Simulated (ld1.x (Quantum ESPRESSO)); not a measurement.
Configuration tests for copper (PAW)

```
Element                 : Cu (Z = 29)
Generator               : ld1.x (Quantum ESPRESSO) 7.5
Type                    : PAW
Functional              : BLYP
Relativity              : scalar-relativistic
Frozen core             : [Ne]
Valence charge          : 19
Reference configuration : 3s2 3p6 3d9.5 4s0 4p0 (charge +1.5)
Partial waves           : 3s (bound): rcut 1.20, rcutus 1.35 bohr; 4s (bound, empty): rcut 1.20, rcutus 1.35 bohr; 3p (bound): rcut 1.05, rcutus 1.20 bohr; 4p (bound, empty): rcut 1.05, rcutus 1.20 bohr; 3d (bound): rcut 0.60, rcutus 0.85 bohr; 3d channel at 0.35 Ry: rcut 0.60, rcutus 0.85 bohr
Local potential         : all-electron potential smoothed inside 1.30 bohr (lloc = -1)
Core correction         : Bessel-smoothed model core, default radius (core density twice the valence density)
Augmentation charge     : PSQ, inside the norm-conserving radii
```

Energies are relative to the spin-unpolarised reference configuration 3s2 3p6 3d9.5 4s0 4p0; without spin polarisation the order of configurations can differ from experiment. The frozen-core shift is the all-electron ΔE with the core orbitals held at their reference shape minus the fully relaxed ΔE.

Its overlap operator is not positive definite in a basis up to 400 Ry (lowest eigenvalue s -0.44), so the file is unfit for use: the generalised eigenproblem breaks down once the basis is large enough, and its test numbers describe a broken file.

| valence configuration | charge | ΔE all-electron (eV) | error AE − PS (meV) | frozen-core shift (meV) |
| --- | --- | --- | --- | --- |
| 3s2 3p6 3d10 4s1 4p0 | 0 | -16.973 | +2.6 | -0.8 |
| 3s2 3p6 3d10 4s0 4p0 | +1 | -8.696 | +0.4 | +0.9 |
| 3s2 3p6 3d9 4s0 4p0 | +2 | 12.685 | -1.4 | -1.1 |
| 3s2 3p6 3d8 4s0 4p0 | +3 | 51.714 | -15 | -4.3 |
| 3s1 3p6 3d10 4s1 4p0 | +1 | 105.051 | -31 | +22 |
| 3s2 3p6 3d10 4s0 4p1 | 0 | -12.782 | +1.0 | +0.1 |
| 3s2 3p5 3d10 4s1 4p0 | +1 | 62.437 | -33 | +25 |

Levels in the configuration 3s2 3p5 3d10 4s1 4p0:

| level | all-electron (eV) | pseudo (eV) |
| --- | --- | --- |
| 3s | -130.258 | -130.232 |
| 3p | -87.654 | -87.652 |
| 3d | -19.629 | -19.606 |
| 4s | -13.809 | -13.815 |

A variational frozen-core shift is positive and of second order in the change. This column holds negative values, so the frozen-core run of ld1.x carries numerical noise or an error of first order here, and the column gives no more than the rough size of the effect.

The ghost test of this file was not conclusive.

Cost: the calculation behind this took 3.1 s (wall time) on one thread (processor not recorded).
